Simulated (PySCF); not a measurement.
## [NoH3(H2O)]− at several levels of theory

Computed with PySCF 2.14.0 (density fitting, no spin-orbit coupling) at the geometry relaxed with PBE0:

```xyz
7
[NoH3(H2O)]− (singlet)
No   -0.2432   -0.2704    0.2704
H     0.3374    1.8218    0.6779
H    -1.0081   -1.7180    1.7180
H     0.3374   -0.6779   -1.8218
O    -1.2673    1.3591   -1.3591
H    -0.6555    1.8725   -0.7678
H    -0.6555    0.7678   -1.8725
```

```csv
level,basis,state,HOMO (eV),gap (eV),charge on No1 (e),population of f-type functions on No1 (core shells left out),dipole about the centre of mass (D),largest force component (eV/Å)
PBE0,"No Stuttgart RSC 1997 with ECP60, H def2-SVP, O def2-SVP",singlet,-1.03,2.87,0.62,13.97,0.62,0.01
PBE0,"No Stuttgart RSC 1997 with ECP60, H def2-TZVP, O def2-TZVP",singlet,-1.24,3.10,0.83,13.97,0.98,0.16
```

Charges are Mulliken's, which hang on the basis. The relaxation used the grid (50, 194), these runs (75, 302) or, all-electron (x2c bases, spin-free X2C Hamiltonian), (99, 590).

A further run in the first row's basis gives HOMO (eV) 0.76, gap (eV) 0.93, charge on No1 (e) 0.48, population of f-type functions on No1 (core shells left out) 13.93, dipole about the centre of mass (D) 0.47, largest force component (eV/Å) 0.85. Which level was it?
A. revPBE
B. r2SCAN

A. The others give HOMO 0.49 eV (r2SCAN).

In the first row's basis the gap widens with exact exchange: 0.9 to 1.3 eV for revPBE, r2SCAN (none); 2.9 eV for PBE0 (a fixed share).

No other spin state of this charge was computed.

Small gap, closed shell not tested for a spin-broken solution: revPBE.

The highest filled level of some runs lies above zero, as often for anions with such functionals and bases.

Run times: 4 timed runs behind this (inputs of 7 atoms) took 12 to 33 s of wall time each, on 2 threads of Intel Xeon Platinum 8488C (Sapphire Rapids). The hosts were shared with other jobs, which can slow a run.
